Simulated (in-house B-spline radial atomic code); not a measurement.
Solving the quasi-particle equation for 7s up of Ts6+

Configuration [Rn] 5f14 6d10 7s1, highest spin, start r2SCAN; correlation leaves out the 7 deepest shells. Computed with an all-electron radial atomic-structure program (B-spline basis): all electrons, scalar-relativistic (spin-free one-electron X2C), finite nucleus, each spin shell either full or empty, empty states to l = 9 with an (l + 1/2)⁻⁴ tail; G0W0 by contour deformation at full frequency.

The configuration is carried over from the isoelectronic series.

At the mean-field level ε = -84.912 eV the matrix elements are Σx = -27.825 eV, v_xc = -23.4 eV and Σc(ε) = -2.071 eV, and the slope of the correlation self-energy is dΣc/dω = -0.0351. The quasi-particle energy solves E = ε + Σx − v_xc + Σc(E).

Task: What does the linearised equation give?

Result: Z = 1/(1 − dΣc/dω) = 1/1.0351 = 0.9661. The first-order shift is Σx − v_xc + Σc(ε) = -27.825 − (-23.4) + (-2.071) = -6.496 eV, so E ≈ ε + Z × shift = -84.912 + 0.9661 × (-6.496) = -91.188 eV.

Task: How does that compare with the full solution and with static screening?

Result: Solving the equation at full frequency dependence gives E = -91.175 eV, where Σc = -1.838 eV and the weight is 0.961; the linearised value is off by 12 meV. Leaving Z out would give -91.408 eV. Static COHSEX puts -4.144 eV in place of Σc and gives -93.481 eV, 2.31 eV deeper.

Cost: the calculation behind this took 11 s of wall time on one thread of AMD EPYC 7R43 (Zen 3). The host was shared with other jobs.
